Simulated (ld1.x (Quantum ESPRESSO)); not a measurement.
**Bk: one change to a TM potential, before and after**

Bk (Z = 97), norm-conserving Troullier–Martins (Kleinman–Bylander form), made with ld1.x (Quantum ESPRESSO) 7.5 (PBE, scalar-relativistic). Core [Rn], reference 5f8 6d1 7s2 7p0. Waves: 7p (bound, empty): rc 3.35 bohr; 6d (bound): rc 3.05 bohr; 5f (bound): rc 1.45 bohr; 7s (bound): rc 2.50 bohr. Local part: the s channel. Core correction: a·sin(br)/r model core inside 1.15 bohr.

Change: wave 5f (bound): rc 1.45 bohr becomes 5f (bound): rc 1.02 bohr.

Cutoffs: the cutoffs (Ry, on a coarse ladder) from which the occupation-weighted sum of valence levels, in a spherical-Bessel basis at the reference potential, stays within 10 and 1 mRy of its value at 400 Ry; they do not see the model core or the augmentation charge, which bear on the density cutoff. Errors are all-electron minus pseudo energies relative to the spin-unpolarised reference configuration.

**Question.** What does the change do?

**Answer.** The potential gets harder (140 Ry and 160 Ry → 200 Ry and 230 Ry); the errors of the 7 common tests hardly move; neither file shows a bound ghost at the reference potential, the only one tested. A smaller radius makes the pseudo-wave follow the all-electron one further in, where it bends more sharply, so more plane waves are needed.

| quantity | base | changed |
| --- | --- | --- |
| cutoff, loose | 140 Ry | 200 Ry |
| cutoff, tight | 160 Ry | 230 Ry |
| loose cutoff by channel (10 mRy a level) | d 10 Ry, f 110 Ry, s 8 Ry | d 10 Ry, f 160 Ry, s 8 Ry |
| bound ghosts | none | none |
| error for 5f9 6d0 7s2 7p0, meV [ΔE -4.22 eV] | -691 | -711 |
| error for 5f9 6d0 7s1 7p0, meV [ΔE 2.31 eV] | -750 | -772 |
| error for 5f9 6d0 7s0 7p0, meV [ΔE 14.49 eV] | -795 | -821 |
| error for 5f9 6d0.5 7s1.5 7p0, meV [ΔE -2.69 eV] | -749 | -768 |
| error for 5f9 6d1 7s1 7p0, meV [ΔE -1.17 eV] | -808 | -825 |
| error for 5f8 6d0 7s2 7p0, meV [ΔE 5.11 eV] | -20 | -20 |
| error for 5f8 6d0 7s0 7p0, meV [ΔE 39.09 eV] | -297 | -298 |
| s: phases at 3.65 bohr within 0.05 rad from the reference energy up to (Ry; the scan ends near 5) | 0.8 | 0.8 |
| p: phases at 3.65 bohr within 0.05 rad from the reference energy up to (Ry; the scan ends near 5) | 0.2 | 0.2 |
| d: phases at 3.65 bohr within 0.05 rad from the reference energy up to (Ry; the scan ends near 5) | 1.3 | 1.3 |
| f: phases at 3.65 bohr within 0.05 rad from the reference energy up to (Ry; the scan ends near 5) | 0.4 | 0.4 |

Base: These tests converged, but a pseudo level misses the all-electron one widely, so the file describes the atom poorly there or has found another state: 5f9 6d0 7s2 7p0: 5f by 1.3 eV; 5f9 6d0.5 7s1.5 7p0: 5f by 1.3 eV; 5f9 6d1 7s1 7p0: 5f by 1.3 eV. Changed file: These tests converged, but a pseudo level misses the all-electron one widely, so the file describes the atom poorly there or has found another state: 5f9 6d0 7s2 7p0: 5f by 1.3 eV; 5f9 6d0.5 7s1.5 7p0: 5f by 1.3 eV; 5f9 6d1 7s1 7p0: 5f by 1.3 eV.

Of two timed runs behind this, the shorter took 3.5 s of wall time and the longer 4.8 s, on one thread (processor not recorded).
